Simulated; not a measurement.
Reactions of CH6ClFGeSi (`C[Si](F)(Cl)[GeH3]`).

Calculated with an electronic-structure code (gas phase, PBE0-D4/def2-TZVP geometries, no zero-point term in ΔE). CCSD(T)/CBS is the MP2 limit (def2-TZVPP, def2-QZVPP) plus CCSD(T) − MP2 in def2-TZVPP, frozen cores. This one scheme is used for every species. Functionals use def2-TZVPP. def2 core potentials past Kr. For Ga, Ge, Se, Sn outer-core shells are correlated without core-valence functions, which leaves a few kJ/mol of doubt a bond. Scalar relativity is left out up to krypton. One conformer a species, not always the lowest.

```csv
reaction,B2PLYP (kcal/mol),HF/CBS(def2) (kcal/mol),PBE0-D4 (kcal/mol),PBE-D4 (kcal/mol)
`C[Si](F)(Cl)[GeH3]` + `CCCCO` → `F[SiH](Cl)[GeH3]` + `CC(C)CCO`,13.2,13.1,13.3,13.3
`C[Si](F)(Cl)[GeH3]` + PH₃ → `C[Si](F)(P)Cl` + GeH₄,-2.5,-2.8,-2.9,-2.6
`C[Si](F)(Cl)[GeH3]` + `[F][GaH][GaH2]` → `[GaH2][GaH][GeH3]` + `C[Si](F)(F)Cl`,-20.1,-22.2,-19.7,-17.7
`C[Si](F)(Cl)[GeH3]` + `NC(O)(F)F` → `CNC(O)(F)F` + `F[SiH](Cl)[GeH3]`,19.8,17.8,20.6,20.4
`C[Si](F)(Cl)[GeH3]` → `C[Si]F` + `[Cl][GeH3]`,56.0,51.5,62.3,59.8
`C[Si](F)(Cl)[GeH3]` + HCl → `F[Si](Cl)(Cl)[GeH3]` + CH₄,-23.7,-24.4,-22.9,-22.9
`C[Si](F)(Cl)[GeH3]` + H₂Se → `C[Si](F)(Cl)[SeH]` + GeH₄,-13.2,-14.5,-12.6,-11.8
`C[Si](F)(Cl)[GeH3]` + H₂ → `F[SiH](Cl)[GeH3]` + CH₄,-4.3,-8.6,-2.4,-1.8
`C[Si](F)(Cl)[GeH3]` + `CN[SiH2]O` → `C[N]([GeH3])[SiH2]O` + `C[SiH](F)Cl`,0.4,-2.1,3.3,4.4
`C[Si](F)(Cl)[GeH3]` + `C[S][Sn][SH]` → `C[S][Sn][S]C` + `F[SiH](Cl)[GeH3]`,22.2,22.7,22.4,21.4
```

(1) Give the CCSD(T)/CBS values in the same order. (Estimate.)

Largest T1 diagnostic: 0.016, for `C[S][Sn][SH]`.

## Answers

(1) The program gave: 12.4, -2.6, -21.4, 20.2, 59.4, -22.9, -13.4, -2.4, 0.0, 22.2 kcal/mol.

Wall times of runs on species here (2 to 18 atoms): PBE-D4/def2-TZVPP single point (25 runs), 0.1 to 6.5 s each on 2 to 4 threads, plus one NVIDIA H100 GPU for 3 of the runs; PBE0-D4/def2-TZVP vibrational analysis (22 runs), 0.15 s to 5.4 min each on 2 to 4 threads, plus one NVIDIA H100 GPU for one of the runs. They ran on various AMD EPYC, Arm Neoverse and Intel Xeon processors (where recorded). Some hosts and some GPUs were shared, and the program was a development build.
